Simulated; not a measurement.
A set of 12 reactions (hydrogenolysis), with CCSD(T)/CBS values in kJ/mol:

| reaction | ΔE |
| --- | --- |
| `B[S][AlH][NH2]` + H₂ → `B[S][AlH2]` + NH₃ | 78.1 |
| `C/N=C\[Se][AlH2]` + H₂ → `[AlH2][SeH]` + `C=NC` | -51.5 |
| `C[SiH2]C[SiH2]Cl` + H₂ → `[SiH3]C[SiH2]Cl` + CH₄ | -23.6 |
| `N[Si](O)(O)C=O` + H₂ → `N[SiH](O)O` + `C=O` | -28.0 |
| `CC1=C(N)S1` + H₂ → `NC1=CS1` + CH₄ | -43.9 |
| `O[SiH2]/C(O)=C/S` + H₂ → `C=C(O)[SiH2]O` + H₂S | -48.2 |
| `[NH2][GeH]([OH])[CH2]Cl` + H₂ → `[NH2][GeH2][OH]` + `CCl` | -19.3 |
| `O=C([SiH3])OCO` + H₂ → `O=COCO` + SiH₄ | -34.9 |
| `C[O][Al]([F])[F]` + H₂ → `C[O][AlH][F]` + H–F | 152.5 |
| `CNB(C)Cl` + H₂ → `CBCl` + CH₃NH₂ | 122.2 |
| `CCC[SiH2]S` + H₂ → `CC[SiH2]S` + CH₄ | -64.6 |
| `BC(O)[SiH2]C` + H₂ → `BCO` + `C[SiH3]` | -16.3 |

Isolated molecules relaxed with PBE0-D4/def2-TZVP; ΔE leaves out vibrations. CCSD(T)/CBS is the MP2 limit (def2-TZVPP, def2-QZVPP) plus CCSD(T) − MP2 in def2-TZVPP, frozen cores. This one scheme is used for every species. Double bonds are as drawn, so ΔE can hold a change between cis and trans. DFT in def2-TZVPP. B3LYP here is the variant with VWN-RPA as its local correlation; programs differ in this. For Ge, Se outer-core shells are correlated without core-valence functions, which leaves a few kJ/mol of doubt a bond. Scalar relativity is left out up to krypton. One conformer a species, not always the lowest. Close contacts that the SMILES don't draw, and that count in the energies: O···B 1.68 Å in `BCO`.

Problem. Give the mean, mean absolute and largest difference (level minus CCSD(T)/CBS, kJ/mol) for: PBE-D4, r2SCAN-D4, PBE0-D4, B3LYP-D4, ωB97M-V, PBE, PBE0, HF/def2-TZVPP, SCS-MP2/def2-TZVPP, CCSD/def2-TZVPP, HF/def2-QZVPP, MP2/def2-QZVPP, SCS-MP2/def2-QZVPP, CCSD/CBS(def2). (Best estimate.)

Solution. Computed: 
```json
{"level": "PBE-D4", "mean": "3.6", "mean absolute": "5.8", "largest": "15.7"}
{"level": "r2SCAN-D4", "mean": "3.3", "mean absolute": "4.2", "largest": "9.2"}
{"level": "PBE0-D4", "mean": "-1.1", "mean absolute": "3.4", "largest": "-9.6"}
{"level": "B3LYP-D4", "mean": "0.1", "mean absolute": "2.5", "largest": "-5.1"}
{"level": "ωB97M-V", "mean": "-1.6", "mean absolute": "2.1", "largest": "-5.0"}
{"level": "PBE", "mean": "-2.9", "mean absolute": "5.2", "largest": "-10.3"}
{"level": "PBE0", "mean": "-6.8", "mean absolute": "6.8", "largest": "-12.6"}
{"level": "HF/def2-TZVPP", "mean": "-24.3", "mean absolute": "24.3", "largest": "-44.4"}
{"level": "SCS-MP2/def2-TZVPP", "mean": "-2.3", "mean absolute": "3.1", "largest": "-8.8"}
{"level": "CCSD/def2-TZVPP", "mean": "-7.4", "mean absolute": "7.4", "largest": "-13.1"}
{"level": "HF/def2-QZVPP", "mean": "-24.1", "mean absolute": "24.1", "largest": "-44.6"}
{"level": "MP2/def2-QZVPP", "mean": "5.1", "mean absolute": "5.1", "largest": "10.2"}
{"level": "SCS-MP2/def2-QZVPP", "mean": "-0.9", "mean absolute": "2.3", "largest": "-5.2"}
{"level": "CCSD/CBS(def2)", "mean": "-5.0", "mean absolute": "5.0", "largest": "-10.5"}
```

The largest T1 diagnostic in the set is 0.015, for `O=C([SiH3])OCO` (customary mark 0.02).

CCSD(T)/CBS is a level of theory with its own doubt, and the functionals carry their triple-zeta basis error, so these figures describe this set and don't rank the functionals.

Wall-clock times of runs on species here (2 to 15 atoms): PBE-D4/def2-TZVPP single point (35 runs), 0.1 to 5 s each on 2 to 4 threads, plus one NVIDIA H100 GPU for 3 of the runs; B3LYP-D4/def2-TZVPP single point (35 runs), 0.1 to 10 s each on 2 to 4 threads, plus one NVIDIA H100 GPU for 3 of the runs; B97M-V/def2-TZVPP single point (28 runs), 0.15 to 16 s each on 2 to 4 threads; CCSD(T)/def2-QZVPP single point (9 runs), 0.15 to 28 s each on 2 threads, plus one NVIDIA H100 GPU for one of the runs; MP2/def2-QZVPP single point (25 runs), 4.1 to 46 s each on 2 to 4 threads, plus one NVIDIA H100 GPU for 4 of the runs; PBE0-D4/def2-TZVP vibrational analysis (28 runs), 0.15 s to 4.2 min each on 2 to 4 threads. They ran on various AMD EPYC, Arm Neoverse and Intel Xeon processors (where recorded). Some hosts and some GPUs were shared, and the program was a development build.
